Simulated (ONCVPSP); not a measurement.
## PBE ONCV dataset for Al (Z = 13), non-relativistic all-electron reference.

The input file (ONCVPSP 4.0.1):

```
# ATOM AND REFERENCE CONFIGURATION
# atsym  z   nc   nv     iexc    psfile
  Al 13.00    3    2        4      upf
#
#   n    l    f
    1    0    2.00
    2    0    2.00
    2    1    6.00
    3    0    2.00
    3    1    1.00
#
# PSEUDOPOTENTIAL AND OPTIMIZATION
# lmax
    2
#
#   l,   rc,      ep,       ncon, nbas, qcut
    0    1.60    0.00    4    7    5.20
    1    2.75    0.00    4    6    2.80
    2    2.25    0.14    4    9    3.90
#
# LOCAL POTENTIAL
# lloc, lpopt,  rc(5),   dvloc0
    4    5    1.20    0.00
#
# VANDERBILT-KLEINMAN-BYLANDER PROJECTORs
# l, nproj, debl
    0    2    3.60
    1    1    3.90
    2    1    0.90
#
# MODEL CORE CHARGE
# icmod, fcfact, rcfact
    3    4.25    1.55
#
# LOG DERIVATIVE ANALYSIS
# epsh1, epsh2, depsh
   -2.00    5.00    0.02
#
# OUTPUT GRID
# rlmax, drl
    6.00    0.01
#
# TEST CONFIGURATIONS
# ncnf
    4
# nvcnf
#   n    l    f
    2
    3    0    2.00
    3    1    0.00
#
    2
    3    0    1.00
    3    1    0.00
#
    2
    3    0    2.00
    3    1    0.50
#
    2
    3    0    0.00
    3    1    3.00
#
```

Command:

```bash
oncvpspnr.x < Al.dat > Al.out
```

Resulting log (shortened: citation, most of the input echo, consistency checks and plot data are left out):

```
ONCVPSP  (Optimized Norm-Conservinng Vanderbilt PSeudopotential)
scalar-relativistic version 4.0.1

#   n    l    f        energy (Ha)
    1    0    2.00    -5.5406184E+01
    2    0    2.00    -3.9585119E+00
    2    1    6.00    -2.5608054E+00
    3    0    2.00    -2.8408342E-01
    3    1    1.00    -9.9954837E-02

Reference configufation results
  iterations    25
  all-electron total energy (Ha)   -2.42224788D+02

Begin loop to  construct optimized pseudo wave functions
and semi-local pseudopoentials for all angular momenta

   Wellstate for l =  0  n =  5
     eigenvalue =   3.3159
     asymptotic potential =   3.8159
     half-point radius =  3.1102

Calculating optimized projector #   1

 for l=   0

    Fraction of norm inside rc  0.154092
    Optimizing pswf for qcut=   5.21 a_B^-1,  ecut=  13.56 Ha
    Residual kinetic energy error=  2.03D-04 Ha

    Energy error per electron        Cutoff
         Ha          eV             Ha
         0.01000     0.27211        3.20
         0.00100     0.02721        5.91
         0.00010     0.00272       24.26
         0.00001     0.00027       47.88

Calculating optimized projector #   2

 for l=   0

    Fraction of norm inside rc  0.114233
    Optimizing pswf for qcut=   5.21 a_B^-1,  ecut=  13.56 Ha
    Residual kinetic energy error=  6.90D-03 Ha

    Energy error per electron        Cutoff
         Ha          eV             Ha
         0.01000     0.27211       12.51
         0.00100     0.02721       30.49
         0.00010     0.00272       63.47
         0.00001     0.00027       74.97

Calculating optimized projector #   1

 for l=   1

    Fraction of norm inside rc  0.376016
    Optimizing pswf for qcut=   2.79 a_B^-1,  ecut=   3.90 Ha
    Residual kinetic energy error=  4.34D-05 Ha

    Energy error per electron        Cutoff
         Ha          eV             Ha
         0.01000     0.27211        1.26
         0.00100     0.02721        2.03
         0.00010     0.00272        2.85
         0.00001     0.00027       10.00

   Wellstate for l =  2  n =  3
     eigenvalue =   0.1400
     asymptotic potential =   0.6400
     half-point radius =  7.7575

Calculating optimized projector #   1

 for l=   2

    Fraction of norm inside rc  0.093854
    Optimizing pswf for qcut=   3.91 a_B^-1,  ecut=   7.64 Ha
    Residual kinetic energy error=  1.77D-04 Ha

    Energy error per electron        Cutoff
         Ha          eV             Ha
         0.01000     0.27211        2.61
         0.00100     0.02721        5.50
         0.00010     0.00272        9.26
         0.00001     0.00027       52.95

Construct Vanderbilt / Kleinmman-Bylander projectors

B matrix Hermiticity error, ll=   0
   1   2    3.5826E-08

  Orthonormal projector coefficients -6.0892E+00  2.8413E+00

Model core correction analysis
  based on d2Exc/dn_idn_j

d2excae - all-electron derivatives

   -3.673243D-02   -2.769269D-02
   -2.769077D-02   -2.846912D-02

d2excps - pseudofunction derivatives with no core correction

   -3.988045D-02   -2.877758D-02
   -2.877939D-02   -2.871632D-02

rms 2nd derivative error    1.755933E-03

rmatch, rhocmatch    1.4115    0.3312

Teter function model core charge with specified parameters

d2excps - pseudofunction derivatives with core correction

   -3.430057D-02   -2.663345D-02
   -2.663336D-02   -2.801647D-02

rms 2nd derivative error    1.445593E-03

Pseudoatom total energy   -1.966081

Diagnostic tests using Vanderbilt-Kleinman-Bylander pseudopotentials
  1 or more projectors used as specified by nproj input data

   l    rcore       rmatch      e in        delta e   norm test  slope test

   0   1.6004289   1.6490213  -0.2840834  -0.0000000   1.0000000   1.0000000
run_diag: lschvkbbe ERROR   2   2   0  60  3.31591657E+00  2.93432492E+00
   0   1.6004289   1.6490213   3.3159166  -0.3815917   0.3143779   1.0769010

   1   2.7583706   2.8421207  -0.0999548   0.0000000   1.0000000   1.0000001

   2   2.2507190   2.3190557   0.1400000  -0.0000001   1.0000001   1.0000001

 Testing for bound ghosts
   n   l    E NL Schr. Eq   E Basis Diag.   E Cutoff

       0                       -3.012063     72.40  WARNING - GHOST(-)
   1   0       -0.284083       -0.253652     72.40

   2   1       -0.099955       -0.096004     12.83

 Testing for highly-localized positive-energy ghosts
       l    <radius>/rc     E Basis Diag.   E Cutoff

Test configuration 0

   n   l     f        eae           eps        diff
   1   0  2.0000  -55.40618431
   2   0  2.0000   -3.95851194
   2   1  6.0000   -2.56080543
   3   0  2.0000   -0.28408342   -0.28408342   -6.88D-09
   3   1  1.0000   -0.09995484   -0.09995484    0.00D+00

    Total energies and differences
      AE_ref= -2.42224788D+02  AE_tst= -2.42224788D+02  dif=  0.00D+00
      PS_ref= -1.96608060D+00  PS_tst= -1.96608060D+00  dif=  3.55D-15
      PSP excitation error= -3.55D-15

Test configuration 1

   n   l     f        eae           eps        diff
   1   0  2.0000  -55.71823375
   2   0  2.0000   -4.26497396
   2   1  6.0000   -2.86769898
   3   0  2.0000   -0.54333148   -0.54367522   -3.44D-04

    Total energies and differences
      AE_ref= -2.42224788D+02  AE_tst= -2.42012701D+02  dif=  2.12D-01
      PS_ref= -1.96608060D+00  PS_tst= -1.75395305D+00  dif=  2.12D-01
      PSP excitation error= -4.08D-05

Test configuration 2

   n   l     f        eae           eps        diff
   1   0  2.0000  -56.18263523
   2   0  2.0000   -4.71488669
   2   1  6.0000   -3.31782211
   3   0  1.0000   -0.87114036   -0.87481699   -3.68D-03

    Total energies and differences
      AE_ref= -2.42224788D+02  AE_tst= -2.41307412D+02  dif=  9.17D-01
      PS_ref= -1.96608060D+00  PS_tst= -1.04689402D+00  dif=  9.19D-01
      PSP excitation error= -1.81D-03

Test configuration 3

   n   l     f        eae           eps        diff
   1   0  2.0000  -55.54921537
   2   0  2.0000   -4.09962919
   2   1  6.0000   -2.70208993
   3   0  2.0000   -0.40683224   -0.40681539    1.69D-05
   3   1  0.5000   -0.20987241   -0.20985084    2.16D-05

    Total energies and differences
      AE_ref= -2.42224788D+02  AE_tst= -2.42147978D+02  dif=  7.68D-02
      PS_ref= -1.96608060D+00  PS_tst= -1.88928084D+00  dif=  7.68D-02
      PSP excitation error=  1.05D-05

Test configuration 4

   n   l     f        eae           eps        diff
   1   0  2.0000  -55.53686704
   2   0  2.0000   -4.08563562
   2   1  6.0000   -2.68708558
   3   1  3.0000   -0.14300674   -0.14302366   -1.69D-05

    Total energies and differences
      AE_ref= -2.42224788D+02  AE_tst= -2.41843225D+02  dif=  3.82D-01
      PS_ref= -1.96608060D+00  PS_tst= -1.58400338D+00  dif=  3.82D-01
      PSP excitation error= -5.14D-04
```

oncvpspnr.x prints “scalar-relativistic version” in its banner although the run is non-relativistic.

Note: ghosts flagged at negative energy: s at -82.0 eV; no localised positive-energy state flagged. A true bound ghost makes a file unfit for plane-wave use.

The run took about 3.7 s on one core of a shared server CPU.
